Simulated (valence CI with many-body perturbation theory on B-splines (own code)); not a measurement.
**Es⁶⁸⁺: key properties**

Level of theory: valence CI with perturbative core correlation (CI+MBPT): three valence electrons over a frozen Dirac-Fock core [Ar] 3d10, a basis of 11 s, 11 p, 10 d, 8 f, 5 g, 2 h functions for each j, with the one-electron correlation potential Σ1 (screened to all orders), the two-electron term Σ2, the three-electron term Σ3, Breit, model QED; selected single and double excitations, second order for the rest, scaled by the run's own slope (own B-spline code, finite nucleus).

The last digits are not significant, and no measured levels were compared; by estimate large intervals hold to a few tenths of a per cent, small ones and those within an open d or f shell to about a per cent.

Levels are named by their leading jj configuration (3d3/2^4 stands for four electrons in 3d with j = 3/2), which in mixed levels can hold well under half, so a name can repeat and another be missing.

Rates and lifetimes use the calculated energies. Strong lines usually hold to 10 to 20 %, long lifetimes can be off by a factor of two.

(1) What is the ground level?

(2) How well does LS coupling describe the low levels?

(3) Name the longest-lived excited levels whose lifetime is computed, and their main decay.

(4) Where does the other parity begin?

(5) Among levels below 16890 × 10³ cm⁻¹, which E1 lines absorb most strongly from the ground level?

(6) What is the ionisation energy?

Results:

(1) (4s^2 4p1/2) J=1/2, composition 100 % 4s2 4p 2P°, g = 0.650.

(2) Among the lowest 20 levels the leading LS term, summed over configurations, holds 64 % on average. For single configurations the figures are 64 % in LS and 98 % in jj coupling. Terms mix most in the J = 3/2 level at 7263.7 × 10³ cm⁻¹, where the leading one holds 32 %.

(3) (4s 4p3/2 4d5/2) J=9/2 at 11515 × 10³ cm⁻¹ lives 1.54 ns, mostly by M1 to (4s 4p1/2 4d5/2) J=7/2; (4s^2 4p3/2) J=3/2 at 3818.3 × 10³ cm⁻¹ lives 724 ps, mostly by E1 to (4s 4p1/2^2) J=1/2.

(4) At (4s 4p1/2^2) J=1/2, 1369.7 × 10³ cm⁻¹.

(5) to (4s^2 4d3/2) J=3/2 at 1.700 nm, f = 1.06; to (4s 4p1/2 4p3/2) J=3/2 at 1.902 nm, f = 0.556; to (4s 4p1/2 4p3/2) J=1/2 at 1.894 nm, f = 0.485.

(6) 5354 eV; NIST lists 5350 ± 50 eV (theoretical).

The calculation behind this took 75 s of wall time on one thread of Arm Neoverse V2. The host was shared with other jobs, which can slow a run.
